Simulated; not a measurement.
Reaction (ligand exchange at the Si–O bond): `[SiH3][O][Al]([O][SiH3])[O][SiH3]` + `[CH3][AlH][TeH]` → `[CH3][AlH][Te][SiH3]` + `[OH][Al]([O][SiH3])[O][SiH3]`

Calculated with an electronic-structure code (gas phase, PBE0-D4/def2-TZVP geometries, no zero-point term in ΔE). CCSD(T)/CBS is the MP2 limit (def2-TZVPP, def2-QZVPP) plus CCSD(T) − MP2 in def2-TZVPP, frozen cores. Functionals use def2-TZVPP. def2 core potentials past Kr. For Te outer-core shells are correlated without core-valence functions, which leaves a few kJ/mol of doubt a bond. One conformer a species, not always the lowest.

```csv
level,ΔE (kJ/mol),difference from CCSD(T)/CBS
r2SCAN-D4,42.3,-0.4
PBE0-D4,32.8,-9.9
ωB97X-V,46.6,3.9
ωB97M-V,45.6,2.9
SCS-MP2/def2-TZVPP,50.8,8.1
CCSD/def2-TZVPP,53.6,10.9
CCSD(T)/def2-TZVPP,48.5,5.8
MP2/def2-QZVPP,38.4,-4.3
HF/CBS(def2),77.4,34.7
MP2/CBS(def2),35.1,-7.6
CCSD(T)/CBS,42.7,0
```

Largest T1 diagnostic among the species: 0.012.

In def2-TZVPP, CCSD(T) changes the Hartree–Fock value by −26.3 kJ/mol (the triples alone add −5.1 kJ/mol) and MP2 changes it by −33.8 kJ/mol. The D4 term adds −5.9 kJ/mol with B3LYP and −3.0 kJ/mol with PBE0; it sums over pairs of atoms, weighted by their polarisabilities, and B3LYP, whose exchange is more repulsive, gets the larger term.

B3LYP here is the variant with VWN-RPA as its local correlation; programs differ in this.

CCSD(T)/CBS has its own doubt, a few kJ/mol and more with outer-core shells, so smaller differences from it don't rank the levels.

Wall times of runs on species here (8 to 16 atoms): PBE0-D4/def2-TZVPP single point (4 runs), 3.1 to 5.5 s each on 2 to 8 threads, plus one NVIDIA H100 GPU for one of the runs; CCSD(T)/def2-TZVPP single point (4 runs), 13 s to 5.1 min each on 2 to 8 threads, plus one NVIDIA H100 GPU for one of the runs. They ran on various AMD EPYC and Arm Neoverse processors. The hosts and some GPUs were shared, so the times are rough. The program was a development build.
